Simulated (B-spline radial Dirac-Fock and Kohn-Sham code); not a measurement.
Model: Dirac-Fock (average of configuration) total-energy differences with a finite nucleus, the Breit interaction including its frequency dependence, and self-energy and vacuum-polarisation corrections. Program: a B-spline atomic structure program. Correlation energy is missing from these numbers.

Question: An atom or ion in its tabulated ground configuration has these computed binding energies (the last is its least bound level). Which is it?

| level | binding energy (eV) |
| --- | --- |
| K | 190742.6 |
| L1 | 45597.9 |
| L3 | 34813.9 |
| M1 | 17690.1 |
| M2 | 17278.2 |
| M3 | 14641.9 |
| M4,5 | 13917.9 |

Answer: Ds⁹¹⁺: Z = 110 with 19 electrons, [Ar] 3d1. The hydrogen-like estimate √(E/Ry) = 118.4 for the K level lies 8.4 above Z (screening lowers it, relativity raises it); the outermost level, at 13917.9 eV, fixes the charge.

Question: Identify the element and charge state from the binding energies below (tabulated ground configuration; the least bound level is included).

```csv
level,binding energy (eV)
L1,17446.2
L2,16879.5
L3,15245.5
M1,6695.3
M2,6460.2
M3,6046.9
"M4,5",5705.3
```

Answer: Ir⁵⁷⁺: Z = 77 with 20 electrons, [Ar] 3d2.

Question: Identify the element and charge state from the binding energies below (tabulated ground configuration; the least bound level is included).

| level | binding energy (eV) |
| --- | --- |
| L1 | 5945.0 |
| L3 | 5273.9 |
| M2 | 1469.7 |
| M4 | 1154.1 |
| M5 | 1141.0 |
| N2 | 565.5 |
| N3 | 549.8 |

Answer: Xe¹⁸⁺: Z = 54 with 36 electrons, [Ar] 3d10 4s2 4p6.
